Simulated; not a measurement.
Gas-phase electronic energies from the program, PBE0-D4/def2-TZVP geometries. CBS: MP2 limit from def2 TZ/QZ plus the TZ coupled-cluster correction, frozen cores. Functionals use def2-TZVPP. For Ge outer-core shells are correlated without core-valence functions, which leaves a few kJ/mol of doubt a bond. Scalar relativity is left out up to krypton. Each species was taken in one conformer, which may not be the lowest. Close contacts that the SMILES don't draw, and that count in the energies: Al···S 2.49 Å in `CSC[CH2][AlH2]`.

`[AlH2][CH2][AlH][GeH3]` + `CSC[SiH3]` → `[SiH3][AlH][GeH3]` + `CSC[CH2][AlH2]`  (redistribution)

`[AlH2][CH2][AlH][GeH3]`:

Cartesian coordinates in Å:
```
Al 1.966 -0.657 1.480
C 0.223 0.189 1.440
Al -1.052 -0.417 0.115
Ge -1.134 0.631 -2.130
H 3.132 -0.107 0.552
H 2.217 -1.919 2.411
H 0.394 1.258 1.260
H -0.235 0.039 2.426
H -2.026 -1.628 0.451
H -0.800 -0.379 -3.249
H -0.147 1.806 -2.290
H -2.536 1.183 -2.465
```

`CSC[SiH3]`:

```xyz
12

C    -0.801    0.613    2.091
S    -0.072   -0.664    1.058
C     0.060    0.215   -0.502
Si    0.825   -0.885   -1.824
H    -0.932    0.184    3.085
H    -1.776    0.919    1.707
H    -0.143    1.481    2.165
H     0.686    1.107   -0.384
H    -0.930    0.538   -0.842
H     0.903   -0.115   -3.094
H    -0.012   -2.093   -2.038
H     2.192   -1.301   -1.422
```

`[SiH3][AlH][GeH3]`:

Z-matrix (Å, degrees):
```
Si
Al 1 2.458
H 1 1.490 2 114.0
H 1 1.492 2 110.2 3 121.2
H 1 1.492 2 110.1 3 -121.1
Ge 2 2.481 1 118.6 3 -179.2
H 2 1.590 1 121.3 3 0.9
H 6 1.541 2 114.4 1 179.8
H 6 1.543 2 111.0 1 58.6
H 6 1.543 2 111.0 1 -59.0
```

`CSC[CH2][AlH2]`:

```xyz
14

C    -0.527   -2.018   -0.625
S    -0.656   -0.262   -0.985
C    -0.854    0.514    0.667
C     0.084    1.719    0.634
Al    1.511    0.859   -0.471
H    -1.477   -2.388   -0.240
H     0.279   -2.197    0.086
H    -0.303   -2.523   -1.565
H    -0.517   -0.229    1.393
H    -1.913    0.720    0.841
H     0.328    2.054    1.644
H    -0.390    2.557    0.115
H     2.266   -0.357    0.252
H     2.168    1.550   -1.747
```

```json
{"level": "ωB97M-V", "ΔE (kJ/mol)": "28.1"}
{"level": "HF/CBS(def2)", "ΔE (kJ/mol)": "40.4"}
```

Problem. What does CCSD(T)/CBS give? (An estimate is asked.)

Solution. Computed: +24.9 kJ/mol. The listed levels differ from it by 3.2, 15.5 kJ/mol.

Largest T1 diagnostic among the species: 0.013.

In def2-TZVPP, CCSD(T) changes the Hartree–Fock value by −15.8 kJ/mol (the triples alone add −2.7 kJ/mol) and MP2 changes it by −6.7 kJ/mol. The D4 term adds −5.7 kJ/mol with B3LYP and −3.0 kJ/mol with PBE0; it sums over pairs of atoms, weighted by their polarisabilities, and B3LYP, whose exchange is more repulsive, gets the larger term.

CCSD(T)/CBS has its own doubt, a few kJ/mol and more with outer-core shells, so smaller differences from it don't rank the levels.

B3LYP here is the variant with VWN-RPA as its local correlation; programs differ in this.

Wall times of runs on species here (10 to 14 atoms): PBE0-D4/def2-TZVPP single point (4 runs), 3.1 to 13 s each; B97M-V/def2-TZVPP single point (3 runs), 9 to 26 s each; wB97M-V/def2-TZVPP single point (4 runs), 12 to 41 s each; PBE0-D4/def2-TZVP relaxation (4 runs), 16 s to 1.7 min each; PBE0-D4/def2-TZVP vibrational analysis (3 runs), 2.2 to 7.1 min each; CCSD(T)/def2-TZVPP single point (4 runs), 1.9 to 15 min each. They ran on 2 to 4 threads of various Arm Neoverse and Intel Xeon processors. The hosts were shared, and the program was a development build.
